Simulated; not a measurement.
Os3+, configuration [Xe] 4f14 5d5.

Calculated with a radial shooting solver on a logarithmic mesh with Libxc functionals: non-relativistic Kohn-Sham, Wu-Cohen GGA, spin-polarised, spherical densities, point nucleus; open shells are filled with parallel spins first (spin-orbit coupling, left out, can overturn this in heavy ions); relativity is left out, which matters for an element this heavy.

Energy parts (hartree):
| part | energy |
|---|---|
| total | -16291.5802 |
| kinetic | 16287.5346 |
| electron-nucleus | -38716.9457 |
| Hartree | 6456.6759 |
| exchange-correlation | -318.8450 |

Orbitals (lengths in bohr, moments of r in powers of bohr):
[
 {"orbital": "1s down", "occ.": "1", "eigenvalue (hartree)": "-2477.953", "<1/r>": "75.44"},
 {"orbital": "1s up", "occ.": "1", "eigenvalue (hartree)": "-2477.953", "<1/r>": "75.44"},
 {"orbital": "2s up", "occ.": "1", "eigenvalue (hartree)": "-410.8297", "<1/r>": "17.72"},
 {"orbital": "2s down", "occ.": "1", "eigenvalue (hartree)": "-410.8166", "<1/r>": "17.72"},
 {"orbital": "2p up", "occ.": "3", "eigenvalue (hartree)": "-394.3736", "<1/r>": "17.76"},
 {"orbital": "2p down", "occ.": "3", "eigenvalue (hartree)": "-394.3636", "<1/r>": "17.76"},
 {"orbital": "3s up", "occ.": "1", "eigenvalue (hartree)": "-95.64525", "<1/r>": "6.834"},
 {"orbital": "3s down", "occ.": "1", "eigenvalue (hartree)": "-95.64034", "<1/r>": "6.834"},
 {"orbital": "3p up", "occ.": "3", "eigenvalue (hartree)": "-87.95597", "<1/r>": "6.787"},
 {"orbital": "3p down", "occ.": "3", "eigenvalue (hartree)": "-87.95092", "<1/r>": "6.787"},
 {"orbital": "3d up", "occ.": "5", "eigenvalue (hartree)": "-73.59811", "<1/r>": "6.714"},
 {"orbital": "3d down", "occ.": "5", "eigenvalue (hartree)": "-73.58954", "<1/r>": "6.714"},
 {"orbital": "4s up", "occ.": "1", "eigenvalue (hartree)": "-20.49438", "<1/r>": "2.963"},
 {"orbital": "4s down", "occ.": "1", "eigenvalue (hartree)": "-20.48351", "<1/r>": "2.963"},
 {"orbital": "4p up", "occ.": "3", "eigenvalue (hartree)": "-17.23888", "<1/r>": "2.873"},
 {"orbital": "4p down", "occ.": "3", "eigenvalue (hartree)": "-17.22732", "<1/r>": "2.873"},
 {"orbital": "4d up", "occ.": "5", "eigenvalue (hartree)": "-11.28015", "<1/r>": "2.681"},
 {"orbital": "4d down", "occ.": "5", "eigenvalue (hartree)": "-11.26616", "<1/r>": "2.681"},
 {"orbital": "5s up", "occ.": "1", "eigenvalue (hartree)": "-3.86618", "<1/r>": "1.194"},
 {"orbital": "5s down", "occ.": "1", "eigenvalue (hartree)": "-3.75422", "<1/r>": "1.206"},
 {"orbital": "4f up", "occ.": "7", "eigenvalue (hartree)": "-3.41496", "<1/r>": "2.286"},
 {"orbital": "4f down", "occ.": "7", "eigenvalue (hartree)": "-3.39365", "<1/r>": "2.293"},
 {"orbital": "5p up", "occ.": "3", "eigenvalue (hartree)": "-2.88229", "<1/r>": "1.084"},
 {"orbital": "5p down", "occ.": "3", "eigenvalue (hartree)": "-2.75816", "<1/r>": "1.095"},
 {"orbital": "5d up", "occ.": "5", "eigenvalue (hartree)": "-1.37411", "<1/r>": "0.8159"},
 {"orbital": "5d down", "occ.": "0", "eigenvalue (hartree)": "-1.23336", "<1/r>": "0.8171"},
 {"orbital": "6s up", "occ.": "0", "eigenvalue (hartree)": "-1.03627", "<1/r>": "0.4848"},
 {"orbital": "6s down", "occ.": "0", "eigenvalue (hartree)": "-0.93678", "<1/r>": "0.4684"},
 {"orbital": "6p up", "occ.": "0", "eigenvalue (hartree)": "-0.80214", "<1/r>": "0.4198"}
]

The highest occupied level is 5d up at -37.391 eV. The density falls to 0.001 e/bohr^3 at r = 3.34 bohr. The spin density at the nucleus is -4.107 e/bohr^3 (1s -0.053, 2s -0.296, 3s -0.199, 4s 0.284, 5s -3.843). The electron density at the nucleus is 3.145e+05 e/bohr^3.

Time and hardware: the calculation behind this took 0.31 s (wall time) on one thread (processor not recorded).
